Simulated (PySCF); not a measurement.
C4H5ClSe.
Z-matrix (Å and degrees, GFN2-xTB geometry), rows numbered from 1:
```
C 
C   1  1.4772
C   2  1.3460  1  126.79
Cl  3  1.7452  2  120.46  1    -0.24
C   3  1.4242  2  125.23  1   179.78
Se  5  1.7683  3  126.33  2    -1.13
H   1  1.0906  2  109.78  3   121.14
H   1  1.0862  2  111.69  3    -0.32
H   1  1.0905  2  109.59  3  -121.65
H   2  1.0827  1  116.73  3   179.89
H   5  1.0852  3  115.77  2   179.16
```

PySCF, density fitting, gas phase, GFN2-xTB geometry. The standard run uses grid level 2 after a coarse-grid start, the def2-universal JK fitting basis (with tight functions added where the orbital basis needs them), an energy threshold of 1e-9 Eh and DIIS. The changed runs have no coarse-grid stage.

Q: Standard PBE0/pcSseg-1: E = -3016.225415 Eh, HOMO -6.379 eV, LUMO -3.133 eV, dipole 2.328 D, 13 cycles (coarse-grid cycles included). What changes at PBE0/pcSseg-1 with: fitting basis def2-universal-jkfit?

A: E = -3016.225432 Eh (-0.017 mEh), HOMO -6.379 eV (0.000), LUMO -3.133 eV (0.000), dipole 2.328 D (0.000), 11 SCF cycles. The result matches the standard run within 0.02 mEh and 0.003 eV.

The cycles:
```
cycle   1  E = -3016.1888905411  dE = -2.491e-01  |g| = 6.890e-01  |ddm| = 3.402e+00
cycle   2  E = -3016.1553220320  dE =  3.357e-02  |g| = 5.468e-01  |ddm| = 9.667e-01
cycle   3  E = -3016.1808646222  dE = -2.554e-02  |g| = 3.965e-01  |ddm| = 1.028e+00
cycle   4  E = -3016.2246541267  dE = -4.379e-02  |g| = 6.463e-02  |ddm| = 4.828e-01
cycle   5  E = -3016.2253247357  dE = -6.706e-04  |g| = 1.914e-02  |ddm| = 7.963e-02
cycle   6  E = -3016.2254229492  dE = -9.821e-05  |g| = 5.535e-03  |ddm| = 2.689e-02
cycle   7  E = -3016.2254302088  dE = -7.260e-06  |g| = 2.293e-03  |ddm| = 7.025e-03
cycle   8  E = -3016.2254314972  dE = -1.288e-06  |g| = 5.963e-04  |ddm| = 2.837e-03
cycle   9  E = -3016.2254316038  dE = -1.067e-07  |g| = 6.970e-05  |ddm| = 9.598e-04
cycle  10  E = -3016.2254316051  dE = -1.255e-09  |g| = 2.717e-05  |ddm| = 1.338e-04
cycle  11  E = -3016.2254316053  dE = -2.069e-10  |g| = 5.095e-06  |ddm| = 4.888e-05
```

Timing: of two timed runs behind this (PBE0/pcSseg-1 NMR shielding; inputs of 11 atoms), the shorter took 21 s of wall time and the longer 33 s, on one thread of Arm Neoverse V1. The hosts were shared, so the times are rough.
